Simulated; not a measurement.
Consider the ligand exchange at a B–N bond: `NB1CS1` + HCl → `ClB1CS1` + NH₃.

Calculated with an electronic-structure code (gas phase, PBE0-D4/def2-TZVP geometries, no zero-point term in ΔE). CBS: MP2 limit from def2 TZ/QZ plus the TZ coupled-cluster correction, frozen cores. This one scheme is used for every species. Functionals use def2-TZVPP. One conformer a species, not always the lowest.

```json
{"level": "revPBE", "ΔE (eV)": "0.26"}
{"level": "CCSD/def2-SVP", "ΔE (eV)": "0.36"}
```

(1) What does CCSD(T)/CBS give? (An estimate is asked.)

Largest T1 diagnostic among the species: 0.014.

Results:

(1) Computed: +0.30 eV. The listed levels differ from it by -0.04, 0.06 eV.

Leaving LDA and LC-ωPBE aside and taking each functional with its dispersion term where it has one, the values, not all of them listed here, spread over 0.13 eV, from B97M-V to CAM-B3LYP-D4. LDA lies +0.11 eV from PBE without D4. At CCSD(T), def2-SVP lies +0.03 eV from the extrapolated value and def2-TZVPP +0.01 eV. From r2SCAN to r2SCAN0 (25 % exact exchange), in def2-TZVPP and without D4, ΔE moves by +0.03 eV.

CCSD(T)/CBS has its own doubt, a few kJ/mol and more with outer-core shells, so smaller differences from it don't rank the levels.

Wall-clock times of runs on species here (2 to 8 atoms): CCSD(T)/def2-SVP single point (4 runs), 0.1 to 2.3 s each; PBE0-D4/def2-TZVP vibrational analysis (4 runs), 1.5 s to 1.7 min each. They ran on 2 threads of various AMD EPYC, Arm Neoverse and Intel Xeon processors (where recorded). Some hosts were shared, so the times are rough. The program was a development build.
